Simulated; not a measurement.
Reaction (ligand exchange at a B–O bond): `NBO[SiH2]F` + `CCN` → `CCNBN` + `O[SiH2]F`

Gas-phase electronic energies from the program, PBE0-D4/def2-TZVP geometries. CBS: MP2 limit from def2 TZ/QZ plus the TZ coupled-cluster correction, frozen cores. Functionals use def2-TZVPP. One conformer a species, not always the lowest.

```json
{"level": "r2SCAN-D4", "ΔE (kJ/mol)": "21.8"}
{"level": "r2SCAN", "ΔE (kJ/mol)": "22.1"}
{"level": "CCSD(T)/def2-TZVPP", "ΔE (kJ/mol)": "23.3"}
{"level": "SCS-MP2/def2-QZVPP", "ΔE (kJ/mol)": "23.1"}
```

(1) What does CCSD(T)/CBS give? (Estimate.)

Largest T1 diagnostic among the species: 0.012.

Answers

(1) The program gave: +22.1 kJ/mol. The listed levels differ from it by -0.3, 0.0, 1.2, 1.0 kJ/mol.

In def2-TZVPP, CCSD(T) changes the Hartree–Fock value by −11.1 kJ/mol (the triples alone add −1.3 kJ/mol) and MP2 changes it by −14.2 kJ/mol.

CCSD(T)/CBS has its own doubt, a few kJ/mol and more with outer-core shells, so smaller differences from it don't rank the levels.

Wall-clock times of runs on species here: CCSD(T)/def2-TZVPP single point (4 runs), 16 s to 3.3 min each. They ran on 2 to 4 threads of Arm Neoverse V1 or Arm Neoverse V2 (where recorded). Some shared hosts; development build.
